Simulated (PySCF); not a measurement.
Job file and geometry (Å, from GFN2-xTB) of an NMR shielding run on SMILES [AsH](C)C[C@@H](C)[SiH3], C4H13AsSi, PySCF 2.14.0, density-fitted response routines, GIAO PBE0/pcSseg-1 NMR shielding, non-relativistic, gas phase; density fitting, a coarse starting grid and PySCF grid level 2 are the driver's defaults:

```
$ OMP_NUM_THREADS=1 python probes_run.py task.json out

{"job": {"kind": "nmr", "xc": "PBE0", "basis": "pcSseg-1"}, "charge": 0, "multiplicity": 1}
C      3.258911    -0.022145    -0.363641
As     1.718633    -1.126902     0.181243
C      0.347836     0.304002    -0.014008
C     -1.075277    -0.210325    -0.209996
C     -1.511159    -1.066958     0.973759
Si    -2.279564     1.243007    -0.495650
H      4.130262    -0.648389    -0.550152
H      3.044646     0.556376    -1.260484
H      3.510013     0.667278     0.443135
H      1.478496    -1.687714    -1.202356
H      0.392976     0.925638     0.887569
H      0.633202     0.940273    -0.857445
H     -1.081445    -0.847749    -1.104278
H     -1.481822    -0.488035     1.895864
H     -2.523670    -1.441002     0.834683
H     -0.840054    -1.924411     1.089437
H     -2.236279     2.131328     0.668450
H     -1.859471     1.979185    -1.690705
H     -3.636038     0.725795    -0.679812
```

Problem. What does the program print?

Solution. 
```
coarse grid: 66600 points
cycle   1  E = -2684.6824391592  dE = -6.617e-01  |g| = 7.806e-01  |ddm| = 3.814e+00
cycle   2  E = -2684.6606528343  dE =  2.179e-02  |g| = 6.980e-01  |ddm| = 8.628e-01
cycle   3  E = -2684.7354697359  dE = -7.482e-02  |g| = 1.376e-01  |ddm| = 6.303e-01
cycle   4  E = -2684.7400441996  dE = -4.574e-03  |g| = 3.749e-02  |ddm| = 1.752e-01
cycle   5  E = -2684.7403734412  dE = -3.292e-04  |g| = 8.629e-03  |ddm| = 4.090e-02
cycle   6  E = -2684.7403928765  dE = -1.944e-05  |g| = 1.842e-03  |ddm| = 9.547e-03
cycle   7  E = -2684.7403936625  dE = -7.860e-07  |g| = 5.855e-04  |ddm| = 2.222e-03
final grid: 139672 points
cycle   8  E = -2684.7404527812  dE = -8.833e-08  |g| = 7.312e-04  |ddm| = 3.175e-03
cycle   9  E = -2684.7404526848  dE =  9.641e-08  |g| = 9.503e-04  |ddm| = 1.512e-03
cycle  10  E = -2684.7404529199  dE = -2.352e-07  |g| = 7.526e-05  |ddm| = 8.565e-04
cycle  11  E = -2684.7404529214  dE = -1.467e-09  |g| = 1.197e-05  |ddm| = 8.506e-05
cycle  12  E = -2684.7404529214  dE = -1.774e-11  |g| = 4.212e-06  |ddm| = 1.811e-05
converged SCF energy = -2684.7404529214

GIAO shielding tensors (ppm)
atom      isotropic    diamagn.    paramagn.     s11        s22        s33       span
  0 C      179.975     247.436     -67.461    165.970    182.757    191.198     25.229
  1 As    1531.639    2875.190   -1343.551   1395.814   1545.731   1653.373    257.559
  2 C      150.350     252.010    -101.660    121.889    151.969    177.192     55.303
  3 C      165.822     249.548     -83.726    157.396    164.458    175.612     18.216
  4 C      165.483     247.912     -82.430    153.878    160.128    182.442     28.564
  5 Si     408.479     880.447    -471.968    375.779    377.288    472.370     96.591
  6 H       30.675      27.679       2.995     24.966     27.117     39.941     14.975
  7 H       30.335      30.433      -0.098     24.592     28.576     37.838     13.246
  8 H       30.878      29.535       1.343     25.811     28.105     38.718     12.907
  9 H       28.458      31.376      -2.918     21.453     25.504     38.417     16.964
 10 H       30.309      34.026      -3.717     25.209     30.912     34.807      9.597
 11 H       29.645      34.757      -5.111     22.771     31.771     34.394     11.623
 12 H       30.536      33.155      -2.618     26.542     29.870     35.197      8.655
 13 H       30.931      30.897       0.035     27.980     28.256     36.558      8.577
 14 H       30.445      29.807       0.638     25.605     28.040     37.691     12.086
 15 H       29.727      30.427      -0.699     23.089     31.203     34.890     11.801
 16 H       28.162      29.628      -1.465     25.022     26.652     32.813      7.792
 17 H       27.873      29.657      -1.784     24.146     26.196     33.277      9.131
 18 H       27.818      29.325      -1.506     24.143     25.571     33.741      9.599
```

Relativistic effects, spin–orbit coupling among them, are left out; they matter for As and for the light atoms bonded to it.

Size and cost of the density-fitted run: 198 basis functions, 68 s wall time on 1 thread of an Arm Neoverse N1, shared host; peak memory 1 GiB.
